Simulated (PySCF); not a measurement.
Species: C4H5ClOSi.
Numbering: `[O:1]=[C:2]=[C:3]([Cl:4])/[CH:5]=[CH:6]/[SiH3:7]` (hydrogens: H8 on C5; H9 on C6; H10, H11, H12 on Si7)

Structure used (PBE0-D3(BJ)/def2-SVP), in Å, numbered top down from 1:
```xyz
12
C4H5ClOSi angstrom
O      3.890   -0.184   -1.152
C      2.938   -0.247   -0.497
C      1.839   -0.317    0.255
Cl     2.097   -0.778    1.911
C      0.514   -0.024   -0.256
C     -0.625   -0.065    0.462
Si    -2.290    0.335   -0.264
H      0.490    0.250   -1.318
H     -0.546   -0.344    1.520
H     -2.113    0.684   -1.708
H     -3.227   -0.828   -0.155
H     -2.928    1.490    0.442
```

Jobs on this species (12 atoms, 68 electrons) with PySCF (density fitting). Hardware of each: one thread, Arm Neoverse V1 (aarch64), no GPU, on a shared host. The host was shared with other jobs, so the times are rough. Peak memory is the resident size of the whole Python process, interpreter and libraries included.

```tsv
level and settings	work	basis functions	SCF cycles	wall time	peak memory
delta-SCF UKS B3LYP, pcX-2 on the ionised atom, pcseg-1 elsewhere, spin-free X2C	ΔSCF core ionisation, 9 holes	173	?	?	?
delta-SCF UKS PBE0, pcX-2 on the ionised atom, pcseg-1 elsewhere, spin-free X2C	ΔSCF core ionisation, 9 holes	173	?	?	?
delta-SCF UKS SCAN, def2-TZVP on the ionised atom, pcseg-1 elsewhere, spin-free X2C	ΔSCF core ionisation, 9 holes	150	183	70 s	0.54 GiB
delta-SCF UKS SCAN, pcX-1 on the ionised atom, pcseg-1 elsewhere, spin-free X2C	ΔSCF core ionisation, 9 holes	153	181	62 s	0.53 GiB
delta-SCF UKS SCAN, pcX-2 on the ionised atom, pcseg-1 elsewhere, non-relativistic	ΔSCF core ionisation, 9 holes	173	183	72 s	0.71 GiB
delta-SCF UKS SCAN, pcX-2 on the ionised atom, pcseg-1 elsewhere, spin-free X2C	ΔSCF core ionisation, 9 holes	173	185	75 s	0.71 GiB
PBE0-D3(BJ)/def2-SVP, grid level 1	geometry optimisation from a GFN2-xTB start shaken at random	131	60	62 s	0.54 GiB
delta-SCF UKS PBE, pcX-2 on the ionised atom, pcseg-1 elsewhere, spin-free X2C	ΔSCF core ionisation, 9 holes	173	187	47 s	0.65 GiB
```

Q: Fill in the missing figures.

A: 
- delta-SCF UKS B3LYP, pcX-2 on the ionised atom, pcseg-1 elsewhere, spin-free X2C; ΔSCF core ionisation, 9 holes: 1.7 min, 0.77 GiB, 149 SCF cycles
- delta-SCF UKS PBE0, pcX-2 on the ionised atom, pcseg-1 elsewhere, spin-free X2C; ΔSCF core ionisation, 9 holes: 1.7 min, 0.75 GiB, 152 SCF cycles

Q: What do all jobs in the table cost together?

A: About 9.9 min; the longest takes about 17 % of that, and about 2.2 times as long as the shortest.
